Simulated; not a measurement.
`CN1BC1`. Total charge 0; spin multiplicity 1.

```tsv
atom	x (Å)	y (Å)	z (Å)
C1	-0.9782	0.1320	-0.9847
N2	0.0986	-0.1885	-0.1144
B3	1.1710	-0.8426	0.3519
C4	0.5928	0.3739	1.1443
H5	-1.9370	0.0595	-0.4605
H6	-0.8802	1.1544	-1.3648
H7	-0.9888	-0.5570	-1.8313
H8	1.9213	-1.7365	0.1518
H9	-0.0455	0.2393	2.0197
H10	1.0460	1.3655	1.0880
```

What are the harmonic wavenumbers in cm⁻¹ at PBE0-D4/def2-TZVP (finite differences of forces, unscaled)? (Best estimate.)

Computed: 168, 190, 315, 670, 743, 897, 941, 994, 1013, 1097, 1103, 1162, 1217, 1442, 1476, 1492, 1497, 1672, 2741, 3025, 3051, 3081, 3116, 3126.

Is this a minimum?

Yes, all 24 modes are real.

Give the ideal-gas thermochemistry at 298.15 K and 1 bar (rigid rotor, harmonic oscillator; point group Cs, symmetry number 1).

Zero-point energy 216.7 kJ/mol; H(298) − E = 232.1 kJ/mol; entropy 288.2 J/(mol·K), of which translation 158.8, rotation 98.7, vibration 30.7; G(298) − E = 146.2 kJ/mol.

And at 400, 500, 600, 800 and 1000 K?


```json
{"T (K)": "400", "H − E (kJ/mol)": "240.8", "S (J/mol/K)": "313.2", "G − E (kJ/mol)": "115.5"}
{"T (K)": "500", "H − E (kJ/mol)": "251.2", "S (J/mol/K)": "336.4", "G − E (kJ/mol)": "83.0"}
{"T (K)": "600", "H − E (kJ/mol)": "263.3", "S (J/mol/K)": "358.3", "G − E (kJ/mol)": "48.3"}
{"T (K)": "800", "H − E (kJ/mol)": "291.4", "S (J/mol/K)": "398.6", "G − E (kJ/mol)": "-27.5"}
{"T (K)": "1000", "H − E (kJ/mol)": "323.6", "S (J/mol/K)": "434.5", "G − E (kJ/mol)": "-110.9"}
```

Wall-clock times of runs on this molecule (10 atoms): PBE0-D4/def2-TZVP relaxation, 12 s; PBE0-D4/def2-TZVP vibrational analysis, 1.7 min. They ran on 2 threads of Arm Neoverse V2. The hosts were shared, and the program was a development build.
